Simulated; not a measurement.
The numbers below are computed, except where a source is named.
All-electron atom: Re2+ in [Xe] 4f14 5d(up 4.5, down 0.5) (fractional occupations, a model configuration).

Code: a radial shooting solver on a logarithmic mesh with Libxc functionals. Model: scalar-relativistic Kohn-Sham, BLYP, spin-polarised, spherical densities, finite nucleus; Fermi nuclear charge, rms radius 5.3698 fm.

Energy parts (hartree):
| part | energy |
|---|---|
| total | -16689.5449 |
| kinetic | 18436.6473 |
| electron-nucleus | -41262.2044 |
| Hartree | 6466.9835 |
| exchange-correlation | -330.9712 |

Orbitals (lengths in bohr, moments of r in powers of bohr; <r^-3> diverges for s and p1/2; r(max) is where P^2 peaks):
| orbital | occ. | eigenvalue (hartree) | <r^-3> | <1/r> | r(max) |
|---|---|---|---|---|---|
| 1s down | 1 | -2633.462 | - | 88.72 | 0.01124 |
| 1s up | 1 | -2633.462 | - | 88.72 | 0.01124 |
| 2s up | 1 | -457.1230 | - | 20.76 | 0.06453 |
| 2s down | 1 | -457.1155 | - | 20.76 | 0.06453 |
| 2p up | 3 | -399.1202 | 20800 | 18.75 | 0.05302 |
| 2p down | 3 | -399.1141 | 20810 | 18.75 | 0.05302 |
| 3s up | 1 | -106.2845 | - | 7.690 | 0.1820 |
| 3s down | 1 | -106.2822 | - | 7.690 | 0.1820 |
| 3p up | 3 | -89.17443 | 4664 | 7.086 | 0.1803 |
| 3p down | 3 | -89.17179 | 4664 | 7.086 | 0.1803 |
| 3d up | 5 | -69.74516 | 595.5 | 6.691 | 0.1468 |
| 3d down | 5 | -69.74011 | 595.5 | 6.691 | 0.1468 |
| 4s up | 1 | -22.64592 | - | 3.274 | 0.4126 |
| 4s down | 1 | -22.63882 | - | 3.274 | 0.4126 |
| 4p up | 3 | -17.03132 | 1092 | 2.972 | 0.4329 |
| 4p down | 3 | -17.02469 | 1091 | 2.971 | 0.4330 |
| 4d up | 5 | -9.98019 | 119.7 | 2.648 | 0.4431 |
| 4d down | 5 | -9.97243 | 119.8 | 2.648 | 0.4432 |
| 5s up | 1 | -3.75868 | - | 1.290 | 0.9389 |
| 5s down | 1 | -3.69721 | - | 1.299 | 0.9351 |
| 5p up | 3 | -2.36244 | 161.6 | 1.086 | 1.063 |
| 5p down | 3 | -2.28391 | 165.3 | 1.095 | 1.057 |
| 4f up | 7 | -2.15701 | 20.91 | 2.160 | 0.4167 |
| 4f down | 7 | -2.14250 | 21.04 | 2.167 | 0.4165 |
| 5d up | 4.5 | -0.81750 | 8.833 | 0.7287 | 1.412 |
| 5d down | 0.5 | -0.73084 | 8.648 | 0.7177 | 1.407 |

The highest occupied level is 5d down at -19.887 eV. The spin density at the nucleus is -17.09 e/bohr^3 (1s -0.13, 2s -1.51, 3s 0.16, 4s 1.66, 5s -17.28).

The run behind this took 0.23 s of wall time on one thread (processor not recorded).
